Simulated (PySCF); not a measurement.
An unknown gives this computed stick spectrum. Computed with TDDFT B3LYP/def2-SVPD, vertical, gas phase, core orbitals frozen in the response (PySCF). Geometries: PBE0-D3(BJ)/def2-SVP, one conformer each.

```tsv
state	λ (nm)	f
S1	257.9	0.0002
S2	252.4	0.507
S3	226.5	0.0007
S4	205.3	0.010
S5	194.9	0.0001
S6	193.6	0.0010
S7	188.5	0.226
S8	188.0	0.0010
S9	182.7	0.0032
S10	181.5	0.110
```

Triplets computed (Tamm–Dancoff): 3.11, 4.57, 5.20, 5.32 eV.

Orbital energies (eV): HOMO-3 -8.80, HOMO-2 -8.59, HOMO-1 -7.36, HOMO -6.45, LUMO -1.30, LUMO+1 0.16, LUMO+2 0.37.

Task: Which candidate is it? All have the formula C8H9Cl.
A. `Cl/C=C/C#CC1CCC1`
B. `CCc1cccc(Cl)c1`
C. `C#C[C@]1(CCl)C=CCC1`

Result: A. Its S1, at 4.81 eV, is the lowest among the candidates; the nearest of the others has S1 at 5.10 eV. S1 is HOMO-1→LUMO (98%). Löwdin shares by element: HOMO carbon 58% or more, chlorine 16% (atoms not listed hold the other 26%); LUMO carbon 76% or more (atoms not listed hold the other 24%). At the same level the other candidates give, for their lowest levels:
- `CCc1cccc(Cl)c1`: 243 nm (f 0.005); 218 nm (f 0.052); 200 nm (f 0.009); 193 nm (f 0.411); 191 nm (f 0.439); T1 3.98 eV; HOMO -6.84, LUMO -0.76 eV
- `C#C[C@]1(CCl)C=CCC1`: 207 nm (f 0.054); 202 nm (f 0.013); 194 nm (f 0.094); 189 nm (f 0.014); 186 nm (f 0.019); T1 4.24 eV; HOMO -7.20, LUMO -0.58 eV

Time and hardware: 3 timed runs behind this (TDDFT B3LYP/def2-SVPD; inputs of 18 atoms) needed 4.1 to 8.8 min of wall time each, on one thread (processor not recorded).
